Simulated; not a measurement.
These are the eigenvalues of the occupied orbitals of an atom or ion with whole-number occupations (hartree). Method: scalar-relativistic Kohn-Sham, LDA (Slater exchange, VWN5 correlation), spin-polarised, spherical densities, finite nucleus; Fermi nuclear charge, rms radius of each element as measured or else 0.836 A^(1/3) + 0.57 fm; computed with a radial shooting solver on a logarithmic mesh with Libxc functionals.

1s up: -5447.993
1s down: -5447.969
2s up: -1219.938
2s down: -1219.273
2p up: -1022.143
2p down: -1021.539
3s up: -454.2969
3s down: -453.4422
3p up: -399.0431
3p down: -398.2323
3d up: -360.9677
3d down: -359.9803

Which element is it, and in what charge state? The configuration may be excited. Open shells, if any, are filled with parallel spins first.

Answer. Z = 100, fermium, charge +75: Fm75+ in [Ar] 3d7. The list shows which subshells hold electrons but not how many an open one holds; the 1s level, -5448 hartree, gives Z - s = 104.4 by -(Z - s)^2/2, which with screening and relativity narrows Z to a few neighbours, and the depths of the outer levels then fix element, charge and occupations together.

Run time: the run behind this took 0.12 s of wall time on one thread (processor not recorded).
